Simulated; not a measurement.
Values are calculated unless marked as measured or tabulated.
Problem. All-electron atom: the thorium ion Th36+ in [Kr] 4d10 4f8. Code: a radial shooting solver on a logarithmic mesh with Libxc functionals. Model: Dirac Kohn-Sham, BLYP, spin-unpolarised, spherical densities, finite nucleus; open shells fill j = l - 1/2 first; Fermi nuclear charge, rms radius 5.7848 fm. Some entries of the table are withheld. Estimate them.

| orbital | occ. | eigenvalue (hartree) | <1/r> (bohr^-1) |
|---|---|---|---|
| 1s1/2 | 2 | -4078.460 | 117.8 |
| 2s1/2 | 2 | -794.2577 | 29.66 |
| 2p1/2 | 2 | -767.8402 | (1) |
| 2p3/2 | 4 | -641.5858 | (2) |
| 3s1/2 | 2 | -233.9027 | 10.85 |
| 3p1/2 | 2 | -221.8029 | (3) |
| 3p3/2 | 4 | -192.6923 | (4) |
| 3d3/2 | 4 | -173.2031 | 8.710 |
| 3d5/2 | 6 | -167.2156 | 8.307 |
| 4s1/2 | 2 | -90.71517 | 4.808 |
| 4p1/2 | 2 | -85.26233 | (5) |
| 4p3/2 | 4 | -77.08177 | (6) |
| 4d3/2 | 4 | -68.32728 | 3.903 |
| 4d5/2 | 6 | -66.73442 | 3.767 |
| 4f5/2 | 6 | -55.56093 | 3.554 |
| 4f7/2 | 2 | -55.11342 | 3.505 |

Solution. 
(1) 2p1/2 <1/r> (bohr^-1): 29.64
(2) 2p3/2 <1/r> (bohr^-1): 22.22
(3) 3p1/2 <1/r> (bohr^-1): 10.77
(4) 3p3/2 <1/r> (bohr^-1): 8.814
(5) 4p1/2 <1/r> (bohr^-1): 4.714
(6) 4p3/2 <1/r> (bohr^-1): 4.053

Timing: the run behind this needed 0.12 s of wall time on one thread (processor not recorded).
